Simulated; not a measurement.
The gradient vanishes at this geometry of TiCl3(OH).

```xyz
6

Ti     0.3279    -0.1743    -0.0172
Cl     1.8488     1.2270    -0.7113
Cl     0.8688    -0.9073     1.9649
Cl     0.2032    -1.8543    -1.4032
O     -1.2049     0.6271     0.0605
H     -2.0438     1.0820     0.1063
```
Charge 0, spin multiplicity 1.

Q: Is this stationary point a minimum or a saddle point for PBE0/def2-TZVP, unrestricted? Give the evidence from the Hessian.

A: Saddle of order 2, 146i, 145i cm⁻¹. Harmonic wavenumbers (cm⁻¹): 146i, 145i, 119, 119, 146, 194, 194, 412, 499, 499, 858, 3967. The lowest imaginary mode moves mainly H6. Stepping along it and relaxing lowers the energy by 0.15 kcal/mol: the bonds are kept, in a shape that is tetrahedral (that point against this one: sorted bond angles differing by up to 33°), and the point group is then Cs (minimum). At this point <S²> = 0.00.
